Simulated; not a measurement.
Results at the PBE0-D4/def2-TZVP geometry: LUMO energy (PBE0/def2-TZVPP) -1.88 eV; HOMO–LUMO gap (ωB97M-V/def2-TZVPP) 10.02 eV; HOMO energy (B3LYP/def2-TZVPP) -7.52 eV.

(1) Which molecule gave them?
A. `B[SiH2]CBr`
B. `B[B]([SiH3])[SnH3]`
C. `BC([SiH3])Br`
D. `CC1C=COC1`

Results:

(1) C. The others give `B[B]([SiH3])[SnH3]`: -2.53, 8.90, -7.25; `B[SiH2]CBr`: -2.63, 9.12, -7.37; `CC1C=COC1`: 0.75, 10.99, -5.96.

B3LYP here is the variant with VWN-RPA as its local correlation; programs differ in this.

Wall time of a run on species here: PBE0-D4/def2-TZVP vibrational analysis, 4 min. It ran on 4 threads (processor not recorded). Development build of the program.
